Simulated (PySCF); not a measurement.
Compound: C3H3FGeO2.
Bonds: O1–C2 (double), C2–C3, C3–C4 (double), C4–F5, C4–Ge6, Ge6–O7, C3–O7. Hydrogens: H8 on C2; H9, H10 on Ge6.

The calculation used PBE0-D3(BJ)/def2-SVP geometry optimisation, gas phase in PySCF 2.14.0.

Task: List the bond lengths, angles and torsions at this level.

Result: 
```
           bond  length (Å)
          O1=C2       1.204
          C2–C3       1.476
          C3=C4       1.357
          C4–F5       1.311
         C4–Ge6       1.944
         Ge6–O7       1.860
          C3–O7       1.375
          C2–H8       1.118
Ge6–H9, Ge6–H10       1.532
```

Bonds in one row agree within 0.01 Å and their mean is given. A selection of angles:
```
     angle  degrees
  O1–C2–C3    123.8
  O1–C2–H8    122.8
  C3–C2–H8    113.4
  C2–C3–C4    131.3
  C2–C3–O7    119.2
  C4–C3–O7    109.4
  C3–C4–F5    130.8
 C3–C4–Ge6     87.9
 F5–C4–Ge6    141.2
 C4–Ge6–O7     71.7
 C4–Ge6–H9    120.1
 O7–Ge6–H9    111.4
H9–Ge6–H10    113.8
 C3–O7–Ge6     90.9
```

Dihedral angles: O1–C2–C3–C4 -1° (synperiplanar); C2–C3–C4–F5 -1° (synperiplanar); C3–C4–Ge6–O7 0° (synperiplanar); C4–Ge6–O7–C3 0° (synperiplanar); C2–C3–O7–Ge6 -179° (antiperiplanar).

The 7 heavy atoms lie in one plane (0.006 Å rms). Ge6 (germanium bonded to C, O and 2 H) has angles from 71.7° to 120.1°. The 4-membered ring C3–C4–Ge6–O7 has internal angles of 71.7° to 109.4° (sum 360°, against 360° for a flat polygon); it is planar, 0.00 Å rms from its mean plane, widest ring torsion 0°. The 2 C–C bonds span 1.357 Å (C3=C4, drawn double) to 1.476 Å (C2–C3, drawn single), a spread of 0.119 Å. The C–O distances run from 1.204 Å (O1=C2, drawn double) to 1.375 Å (C3–O7, drawn single), a spread of 0.171 Å.

Point group: Cs (tolerance 0.08 Å). Whether it is a minimum is left open (no frequencies). One conformer, not necessarily the lowest.

The PBE0-D3(BJ)/def2-SVP geometry optimisation behind this (10 atoms in its input) needed 81 s of wall time on one thread of Arm Neoverse V1, with a peak memory of 0.55 GiB. The host was shared with other jobs, which can slow a run.
